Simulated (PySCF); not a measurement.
Computed vibrations of Dy(OCH3)3

Dy(OCH3)3 (singlet in the valence; each metal's 4f electrons, 9 of them, lie in its core potential, out of spins and levels). PySCF 2.14.0, RKS B3LYP, Dy lcecp-1-SVP with ECP55, O def2-SVP, C def2-SVP, H def2-SVP; non-relativistic Hamiltonian with scalar-relativistic core potentials where named; density fitting; no spin-orbit coupling. Central differences of gradients.

```xyz
16

Dy    0.0000    0.0000    0.0000
O     2.0665    0.0032    0.0000
C     3.4542   -0.0012    0.0000
H     3.8684    0.5148   -0.8899
H     3.8684    0.5148    0.8899
H     3.8680   -1.0302    0.0000
O    -1.0361    1.7881    0.0000
C    -1.7260    2.9920    0.0000
H    -2.3800    3.0927   -0.8899
H    -2.3800    3.0927    0.8899
H    -1.0419    3.8649    0.0000
O    -1.0305   -1.7913    0.0000
C    -1.7281   -2.9908    0.0000
H    -1.4884   -3.6075   -0.8899
H    -1.4884   -3.6075    0.8899
H    -2.8262   -2.8347    0.0000
```

Run from Python with OMP_NUM_THREADS=4. Where DIIS fails, smearing, a level shift and second-order steps follow.
It took 2.8 min on 4 threads of Arm Neoverse V1, with other jobs on the host.

(1) What are the harmonic wavenumbers and infrared intensities?

(2) Is this a minimum?

An lcecp potential fixes the number of 4f electrons, so in runs with it no electron can move into or out of that shell.

## Answers

(1) Modes are labelled in C3h; negative numbers are unstable modes, those under 60 cm⁻¹ near the noise; a finer grid moves soft modes by up to 10 cm⁻¹.
```tsv
cm⁻¹	km/mol	symmetry
-54	–	a''
-54	–	e''
-54	–	e''
14	4.8	a''
49	0.2	e'
49	0.2	e'
103	0.0	a'
160	0.0	e''
160	0.0	e''
176	31.3	e'
176	31.3	e'
200	106.5	a''
418	0.0	a'
429	126.8	e'
429	126.8	e'
1179	0.0	a'
1180	53.5	e'
1180	53.5	e'
1181	0.0	e''
1181	0.0	e''
1181	4.0	a''
1190	658.2	e'
1190	658.2	e'
1227	0.0	a'
1469	2.5	e'
1469	2.5	e'
1469	0.0	a'
1472	1.9	a''
1472	0.0	e''
1472	0.0	e''
1475	65.4	e'
1475	65.4	e'
1480	0.0	a'
2948	269.1	e'
2948	269.1	e'
2952	0.0	a'
3010	0.0	a'
3011	100.8	e'
3011	100.8	e'
3011	0.0	e''
3011	0.0	e''
3011	192.9	a''
```

(2) Probably not: 3 unstable, though so soft as to be near the noise; the lowest moves the atoms so:
```
Dy   0.00  0.00 -0.01
O    0.00  0.00  0.00
C    0.00  0.00  0.01
H    0.01 -0.29 -0.15
H   -0.01  0.29 -0.15
H    0.00  0.00  0.35
O    0.00  0.00  0.00
C    0.00  0.00  0.01
H    0.25  0.15 -0.15
H   -0.25 -0.15 -0.15
H    0.00  0.00  0.35
O    0.00  0.00  0.00
C    0.00  0.00  0.01
H   -0.25  0.14 -0.15
H    0.25 -0.14 -0.15
H    0.00  0.00  0.35
```
